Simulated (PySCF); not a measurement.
**Relativistic effects on the NMR shieldings of SMILES [H][Zr]([F])([F])[F], F₃HZr**

Geometry:
| atom | x (Å) | y (Å) | z (Å) |
| --- | --- | --- | --- |
| Zr1 | 0.014 | -0.022 | -0.060 |
| H2 | -0.049 | -0.055 | 1.786 |
| F3 | 1.845 | -0.045 | -0.534 |
| F4 | -0.838 | 1.578 | -0.598 |
| F5 | -0.898 | -1.568 | -0.656 |

Method: GIAO shieldings at PBE0/pcJ-1 (dyall-v2z on Zr), gas phase, finite nuclei, PBE0-D3(BJ)/def2-SVP geometry; PySCF 2.14.0.

Equivalent atoms are averaged.

Isotropic shieldings, non-relativistic:
| atoms | σ (ppm) |
| --- | --- |
| Zr1 | 1184 |
| F3/F4/F5 | -62.7 |
| H2 | 24.80 |

Question: How do these values change with scalar relativity and with spin–orbit coupling?

Answer: 
```csv
atoms,place against the nearest atom past Zn,scalar change,spin change,"σ, full (ppm)"
Zr1,itself,+144,+385,1714
F3/F4/F5,bonded,+22.8,+2.5,-37.4
H2,bonded,+0.20,-4.89,20.11
```

Scalar change: spin-free X2C less non-relativistic. Spin change: spin–orbit X2C less spin-free X2C; at a heavy nucleus it also holds the spin-dependent field terms, which shield all compounds of the element alike (a few ppm at F already). At H2 (bonded): deshielded by 4.89 ppm, so its chemical shift rises against a spin-free estimate.

Question: How much does spin–orbit coupling lower the total energy, and what happens to the HOMO–LUMO gap?

Answer: With screened-nuclear spin–orbit coupling the energy falls by 5.2 eV, nearly all of it in the cores of the heavy atoms; the gap goes from 7.20 to 7.18 eV.

Run times: 3 timed runs behind this (PBE0/pcJ-1 Zr:dyall-v2z NMR shielding; inputs of 5 atoms) needed 45 s to 2.9 min of wall time each, on one thread of Arm Neoverse N1. The hosts were shared, so the times are rough.
